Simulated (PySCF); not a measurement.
Someone meant to run PySCF with CASSCF(10,9)/STO-3G on C₅H₁₆Si₂ (SMILES C[SiH](C)C[SiH](C)C), singlet, at a GFN2-xTB geometry.

Here is a job for PySCF.
```python
from pyscf import gto, scf, mcscf
import numpy

mol = gto.Mole()
mol.atom = '''
    Si    1.49992061   -0.12350354    0.60942538
    C     2.83445042   -1.47019179    0.79691822
    C     2.15996321    1.26453969   -0.50848105
    C    -0.06880294   -0.88785555   -0.15499487
    Si   -1.48509915    0.31476443   -0.57603655
    C    -1.95911873    1.32722291    0.96093068
    C    -3.00064314   -0.67441333   -1.17130660
    H     1.19710807    0.42584863    1.94521329
    H     3.10536845   -1.89974485   -0.16347758
    H     3.74001896   -1.06895703    1.24170146
    H     2.49105546   -2.28123785    1.43183349
    H     1.44239923    2.07478615   -0.58670247
    H     3.08614113    1.67909854   -0.12222366
    H     2.35666469    0.90457671   -1.51414789
    H     0.20815270   -1.42151195   -1.06459779
    H    -0.44609222   -1.64893729    0.52858279
    H    -1.06878041    1.23013345   -1.65612490
    H    -2.23361881    0.68324752    1.79133781
    H    -2.80249176    1.98120558    0.76121091
    H    -1.13075401    1.94678548    1.28875698
    H    -2.76593061   -1.26584080   -2.05105472
    H    -3.82411020   -0.01618382   -1.43113686
    H    -3.35772393   -1.35673259   -0.40501276
'''
mol.basis = 'sto-3g'
mol.verbose = 3
mol.build()

mf = scf.RHF(mol)
mf.kernel()
mc = mcscf.CASSCF(mf, 9, 11)
mc.fix_spin_(ss=0.0)
mc.kernel()
occ = numpy.linalg.eigvalsh(mc.fcisolver.make_rdm1(mc.ci, mc.ncas, mc.nelecas))[::-1]
ss = mc.fcisolver.spin_square(mc.ci, mc.ncas, mc.nelecas)[0]
print('natural occupations', occ.round(4), ' <S^2>', round(ss, 4))
```

The log (banner, timings and long lists left out):

```
converged SCF energy = -767.66755859774
Traceback (most recent call last):
  File "input.py", line 38, in <module>
  File "site-packages/pyscf/mcscf/mc1step.py", line 870, in kernel
  File "site-packages/pyscf/mcscf/casci.py", line 875, in check_sanity
  File "site-packages/pyscf/mcscf/casci.py", line 825, in ncore
AssertionError
```

**Question.** What went wrong, and how is it mended?

**Answer.** The active electrons leave an odd number for the core. The run stops with an error: `AssertionError`. Mend: 10 active electrons.
```diff
 mf.kernel()
-mc = mcscf.CASSCF(mf, 9, 11)
+mc = mcscf.CASSCF(mf, 9, 10)
 mc.fix_spin_(ss=0.0)
```
The mended run converges to -767.72700 Eh.
